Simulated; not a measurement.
Total energies of `C=CB(C)Cl`.

Cartesian coordinates in Å:
```
C 1.9124 0.6473 0.6653
C 0.6890 0.1165 0.7010
B -0.2477 -0.0137 -0.5227
C -1.6781 -0.6238 -0.4428
Cl 0.3039 0.6033 -2.0893
H 2.3272 1.0324 -0.2614
H 2.5414 0.7165 1.5478
H 0.3264 -0.2565 1.6583
H -1.8109 -1.2852 0.4164
H -2.3878 0.2058 -0.3169
H -1.9758 -1.1426 -1.3557
```

Charge 0, multiplicity 1. Geometry: relaxed with PBE0-D4/def2-TZVP. It is one conformer, not always the lowest. Basis def2-TZVPP.

RPA on PBE orbitals: Hartree–Fock energy of these orbitals -601.33634 Eh, correlation -1.31862 Eh (frozen core).

```tsv
functional	energy without D4 (Eh)	D4 term (kJ/mol)
PBE	-602.67958	-22.1
revPBE	-602.94928	-70.2
BLYP	-602.99813	-49.0
B97M-V	-602.97901	–
B3LYP	-603.10565	-35.5
CAM-B3LYP	-603.00426	-18.8
LC-ωPBE	-602.84749	–
ωB97X-V	-602.96986	–
B2PLYP	-602.81111	–
PBE-QIDH	-602.63749	–
```

**Question.** Give the same for LDA (SPW92), r2SCAN, PBE0, r2SCANh, r2SCAN0, HSE06 (plane-wave form), BHLYP, ωB97M-V. (An estimate is asked.)

**Answer.** The calculation gave: 
| functional | energy without D4 (Eh) | D4 term (kJ/mol) |
| --- | --- | --- |
| LDA (SPW92) | -600.18582 | – |
| r2SCAN | -602.95602 | -5.5 |
| PBE0 | -602.74250 | -18.6 |
| r2SCANh | -602.94989 | -5.8 |
| r2SCAN0 | -602.94163 | -6.4 |
| HSE06 (plane-wave form) | -602.72560 | -17.3 |
| BHLYP | -602.99286 | -26.1 |
| ωB97M-V | -602.98005 | – |

B3LYP takes the VWN-RPA correlation (the form of Gaussian; ORCA's B3LYP/G). HSE06 is the plane-wave form, built on full-range PBE exchange. The double hybrids freeze the cores in their second-order part.

LC-ωPBE has ω = 0.4 bohr⁻¹.

Wall times of runs on this molecule (11 atoms): LC-wPBE/def2-TZVPP single point, 2.1 s; PBE0-D4/def2-TZVPP single point, 2.3 s; wB97X-V/def2-TZVPP single point, 6.5 s; wB97M-V/def2-TZVPP single point, 9.5 s; PBE0-D4/def2-TZVP relaxation, 82 s; PBE0-D4/def2-TZVP vibrational analysis, 2 min. They ran on 4 threads of Arm Neoverse V2. The hosts were shared with other jobs. The program was a development build.
